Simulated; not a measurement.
Reactions of `[SiH3][AlH][Br]`.

Gas-phase electronic energies from the program, PBE0-D4/def2-TZVP geometries. CCSD(T)/CBS adds triple-zeta CCSD(T) − MP2 to the extrapolated MP2 energy (def2 sets, frozen cores). This one scheme is used for every species. Double bonds are as drawn, so ΔE can hold a change between cis and trans. Functionals use def2-TZVPP. For Br outer-core shells are correlated without core-valence functions, which leaves a few kJ/mol of doubt a bond. Scalar relativity is left out up to krypton. Each species was taken in one conformer, which may not be the lowest. Close contacts that the SMILES don't draw, and that count in the energies: Al···F 1.99 Å in `F[CH](F)[AlH][SiH3]`; Al···F 1.99 Å in `[F][Al]([F])[S][AlH2]`; H···Al 2.01 Å in `[AlH2][S][AlH][SiH3]`.

```tsv
reaction	CCSD(T)/CBS(def2) (kcal/mol)
`[SiH3][AlH][Br]` + `F/C=C(\F)C(F)F` → `F[CH](F)[AlH][SiH3]` + `F/C=C(\F)Br`	?
`[SiH3][AlH][Br]` + `B/C=C/[SiH3]` → `B/C=[CH]/[AlH][SiH3]` + `[SiH3]Br`	17.7
`[SiH3][AlH][Br]` + `CN(C)B[SiH3]` → `CN([SiH3])B[SiH3]` + `[CH3][AlH][Br]`	-22.4
`[SiH3][AlH][Br]` + `N=CS` → `[SiH3]/N=C\S` + `[AlH2][Br]`	-6.8
`[SiH3][AlH][Br]` + HCl → `[SiH3][AlH][Cl]` + HBr	?
`[SiH3][AlH][Br]` + `OCS[SiH3]` → `[SiH3]OCS[SiH3]` + `[AlH2][Br]`	-17.6
`[SiH3][AlH][Br]` + `N#CO` → `N#CO[SiH3]` + `[AlH2][Br]`	?
`[SiH3][AlH][Br]` + `N=CF` → `[F][AlH][Br]` + `N=C[SiH3]`	-47.9
`[SiH3][AlH][Br]` + `[F][Al]([F])[S][AlH2]` → `[AlH2][S][AlH][SiH3]` + `[F][Al]([F])[Br]`	5.5
`[SiH3][AlH][Br]` + `[CH2]1[CH2][AlH]1` → `[SiH3][AlH][Al]1[CH2][CH2]1` + HBr	32.3
```

Q: Fill in the missing values. (Best estimate.)

A: the program gave: `[SiH3][AlH][Br]` + `F/C=C(\F)C(F)F` → `F[CH](F)[AlH][SiH3]` + `F/C=C(\F)Br`: +58.7 kcal/mol; `[SiH3][AlH][Br]` + HCl → `[SiH3][AlH][Cl]` + HBr: +0.5 kcal/mol; `[SiH3][AlH][Br]` + `N#CO` → `N#CO[SiH3]` + `[AlH2][Br]`: -19.8 kcal/mol.

Largest T1 diagnostic: 0.017, for `[SiH3][AlH][Al]1[CH2][CH2]1`.

Wall-clock times of runs on species here (2 to 15 atoms): PBE0-D4/def2-TZVPP single point (28 runs), 0.2 to 8.5 s each on 2 to 4 threads; PBE0-D4/def2-TZVP relaxation (28 runs), 0.65 s to 2.3 min each on 2 to 4 threads; CCSD(T)/def2-TZVPP single point (28 runs), 0.25 s to 10 min each on 2 to 4 threads, plus one NVIDIA H100 GPU for one of the runs; PBE0-D4/def2-TZVP vibrational analysis (22 runs), 1.5 s to 4.4 min each on 2 to 4 threads. They ran on various AMD EPYC, Arm Neoverse and Intel Xeon processors (where recorded). Some hosts and some GPUs were shared, so the times are rough. The program was a development build.
